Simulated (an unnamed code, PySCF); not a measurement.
Process, species as SMILES: C[SiH](Cl)O[SiH3] + O (H2O) + 2 [SiH4] (SiH4) -> C[SiH3] [methylsilane] + 2 O[SiH3] [hydroxysilane] + [SiH3]Cl
Each molecule is optimised on its own at B3LYP-D3(BJ)/def2-TZVP (unnamed code), one conformer each, not searched for the lowest. Frequencies are from the unnamed code or PySCF.

Quantity: bond separation energy (enthalpy at 298 K, with B3LYP-D3(BJ) rigid-rotor harmonic-oscillator terms), in eV. Correlated levels leave the core frozen unless marked. No spin-orbit coupling. Non-relativistic. CBS marks a two-point X^-3 extrapolation of the correlation energy; Hartree-Fock from the larger set. [CCSD(T)-MP2]/basis is that difference in the basis named.

| level | program | bond separation energy (eV) |
|---|---|---|
| RI-HF/cc-pV(Q+d)Z | unnamed code | 0.51 |
| PBE-D4/def2-TZVPD | unnamed code + dftd4 | 0.60 |
| PBE0-D3(BJ)/def2-TZVPD | unnamed code + dftd3 | 0.60 |
| PBE0/def2-TZVPD | unnamed code | 0.54 |
| BHLYP-D3(BJ)/def2-TZVPD | unnamed code + dftd3 | 0.64 |
| MP2/cc-pwCVTZ | unnamed code | 0.57 |
| CCSD/aug-cc-pV(T+d)Z | unnamed code | 0.62 |
| CCSD(T)/6-31G* | unnamed code | 0.67 |
| CCSD(T)/aug-cc-pV(T+d)Z | unnamed code | 0.64 |
| RI-MP2/CBS(cc-pV(T+d)Z,cc-pV(Q+d)Z)+[CCSD(T)-MP2]/cc-pV(T+d)Z | unnamed code | 0.59 |
